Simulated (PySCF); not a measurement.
## Polarisability and C₆ of Ra²⁺ (radium, charge +2)

[Rn], closed-shell 1S. All numbers are calculated (PySCF 2.14, scalar relativity by spin-free X2C-1e, in aug-cc-pwCVTZ-X2C (12s11p9d5f, 125 functions)). Coupled (time-dependent) response in atomic units; α is the mean over directions.

| method | mean α (bohr³) | C₆ (like pair) | S(−4) |
| --- | --- | --- | --- |
| TPSS | 13.72 | 121.8 | 22.30 |

S(−4) is the Cauchy moment in α(ω) = α(0) + S(−4) ω² + …

α(iu) at TPSS:

```json
{"u (hartree)": "0", "α(iu) (bohr³)": "13.72"}
{"u (hartree)": "0.0500", "α(iu) (bohr³)": "13.66"}
{"u (hartree)": "0.100", "α(iu) (bohr³)": "13.50"}
{"u (hartree)": "0.200", "α(iu) (bohr³)": "12.89"}
{"u (hartree)": "0.300", "α(iu) (bohr³)": "12.00"}
{"u (hartree)": "0.500", "α(iu) (bohr³)": "9.906"}
{"u (hartree)": "0.750", "α(iu) (bohr³)": "7.528"}
{"u (hartree)": "1.00", "α(iu) (bohr³)": "5.759"}
{"u (hartree)": "1.50", "α(iu) (bohr³)": "3.634"}
{"u (hartree)": "2.00", "α(iu) (bohr³)": "2.521"}
{"u (hartree)": "3.00", "α(iu) (bohr³)": "1.452"}
{"u (hartree)": "5.00", "α(iu) (bohr³)": "0.6749"}
```

A single London oscillator, α(iu) = α/(1 + u²/ω²), gives C₆ = (3/4) ω α². Matching the computed C₆ needs ω = 4 × 121.8 / (3 × 13.72²) = 0.863 hartree.

For an ion, C₆ is the dispersion term alone; charge-induced terms of lower order in 1/R come first.

Spin-orbit coupling, which splits the p, d and f shells strongly at this Z, is absent.
